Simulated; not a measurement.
System: pyrazole, C3H4N2, net charge 0, singlet state. 
Structure (B3LYP-D3(BJ)/def2-TZVP minimum search):
SMILES: n1ccc[nH]1
```xyz
9

C     -0.7384     0.9406    -0.0018
C     -1.0775    -0.4274     0.0514
N      0.0004    -1.2019     0.0361
N      1.0299    -0.3398    -0.0267
C      0.6375     0.9556    -0.0515
H     -1.3984     1.7901    -0.0037
H     -2.0566    -0.8757     0.0999
H      1.9675    -0.7000    -0.0494
H      1.3452     1.7654    -0.1011
```

Basis-set convergence of Hartree-Fock and CCSD correlation energies (hartree) with the program. Correlated levels leave the core frozen unless marked. No spin-orbit coupling. Non-relativistic.

```json
[
 {"basis": "aug-cc-pVDZ", "functions": "151", "E(HF)": "-224.82683", "E(corr, CCSD)": "-0.77428"},
 {"basis": "aug-cc-pVTZ", "functions": "322", "E(HF)": "-224.87651", "E(corr, CCSD)": "-0.90720"},
 {"basis": "aug-cc-pVQZ", "functions": "584", "E(HF)": "-224.88988", "E(corr, CCSD)": "-0.94758"}
]
```

Extrapolating the two largest sets (X = 3 and 4) as X^-3: E(corr) = (64·(-0.94758) - 27·(-0.90720))/37 = -0.9770 Eh, an estimate of the basis-set limit. The largest set recovers 97.0 % of it, the smallest 79.2 %.
